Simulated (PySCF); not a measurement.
**[Tm(NC)3]− at several levels of theory**

Computed with PySCF 2.14.0 (density fitting, no spin-orbit coupling) at the geometry relaxed with PBE0:

```xyz
7
[Tm(NC)3]− (singlet in the valence; each metal's 4f electrons, 13 of them, lie in its core potential, out of spins and levels)
Tm    0.0000    0.0000    0.0000
N     2.3932    0.0000    0.0000
C     3.5728    0.0000    0.0000
N    -1.1966    2.0725    0.0000
C    -1.7864    3.0942    0.0000
N    -1.1966   -2.0725    0.0000
C    -1.7864   -3.0941    0.0000
```

```
 level                                                 basis    state  HOMO (eV)  gap (eV)  charge on Tm1 (e)  population of f-type functions on Tm1 (polarisation alone where 4f lies in the core)  dipole about the centre of mass (D)  largest force component (eV/Å)
  PBE0     Tm lcecp-0-SVP with ECP59, N def2-SVP, C def2-SVP  singlet          –         –               0.84                                                                                  0.02                                 0.00                            0.00
revPBE                                              the same  singlet          –         –               0.69                                                                                  0.02                                 0.00                            1.65
  PBE0  Tm lcecp-0-TZVP with ECP59, N def2-TZVP, C def2-TZVP  singlet          –         –               1.34                                                                                  0.02                                 0.00                            0.98
```

In the lcecp rows the 4f levels are missing from HOMO and gap, and the state counts the valence alone.

Charges are Mulliken's, which hang on the basis. The relaxation used the grid (50, 194), these runs (75, 302) or, all-electron (x2c bases, spin-free X2C Hamiltonian), (99, 590).

Task: What does PBE with Tm lcecp-0-SVP with ECP59, N def2-SVP, C def2-SVP give here?

Result: state singlet, charge on Tm1 (e) 0.66, population of f-type functions on Tm1 (polarisation alone where 4f lies in the core) 0.02, dipole about the centre of mass (D) 0.00, largest force component (eV/Å) 1.33. Time: 8.4 s on 2 threads of Intel(R) Xeon(R) Platinum 8488C (Sapphire Rapids), on a shared host, from an already converged density.

An lcecp potential fixes the number of 4f electrons, so in runs with it no electron can move into or out of that shell.
